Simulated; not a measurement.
One change: `O[CH2][Al]([F])[Cl]` becomes `[F][Al]([Cl])[GeH3]`.

PBE0-D4/def2-TZVP geometries, multiplicity 1. Each molecule was computed in one conformer, which needn't be the lowest.

Scalar relativity is left out up to krypton.

```json
{"property": "HOMO–LUMO gap (PBE0/def2-TZVPP) / eV", "`O[CH2][Al]([F])[Cl]`": "6.89"}
{"property": "size of the dipole moment (PBE/def2-TZVPP) / D", "`O[CH2][Al]([F])[Cl]`": "1.15"}
{"property": "HOMO energy (ωB97M-V/def2-TZVPP) / eV", "`O[CH2][Al]([F])[Cl]`": "-10.02"}
{"property": "HOMO–LUMO gap (PBE/def2-TZVPP) / eV", "`O[CH2][Al]([F])[Cl]`": "4.59"}
{"property": "HOMO–LUMO gap (ωB97M-V/def2-TZVPP) / eV", "`O[CH2][Al]([F])[Cl]`": "10.83"}
{"property": "HOMO–LUMO gap (B3LYP/def2-TZVPP) / eV", "`O[CH2][Al]([F])[Cl]`": "6.40"}
```

Q: Give the same properties after the change, and the shifts. (Estimate.)

A: The calculation gave: 
| property | `[F][Al]([Cl])[GeH3]` | shift |
| --- | --- | --- |
| HOMO–LUMO gap (PBE0/def2-TZVPP) / eV | 6.86 | -0.03 |
| size of the dipole moment (PBE/def2-TZVPP) / D | 1.52 | 0.37 |
| HOMO energy (ωB97M-V/def2-TZVPP) / eV | -10.44 | -0.42 |
| HOMO–LUMO gap (PBE/def2-TZVPP) / eV | 5.00 | 0.41 |
| HOMO–LUMO gap (ωB97M-V/def2-TZVPP) / eV | 10.57 | -0.26 |
| HOMO–LUMO gap (B3LYP/def2-TZVPP) / eV | 6.47 | 0.07 |

Dipoles are sizes alone; their direction can turn.

B3LYP here is the variant with VWN-RPA as its local correlation; programs differ in this.

Positive LUMOs are unbound, so they and the gaps depend on the basis.

Wall-clock times of runs on species here (7 to 8 atoms): PBE0-D4/def2-TZVPP single point (2 runs), 3.2 to 4.7 s each on 2 threads; PBE0-D4/def2-TZVP vibrational analysis (2 runs), 61 s to 2.9 min each on 2 threads, plus one NVIDIA H100 GPU for one of the runs. They ran on AMD EPYC 7R13 or Arm Neoverse V1. The hosts and some GPUs were shared, so the times are rough. The program was a development build.
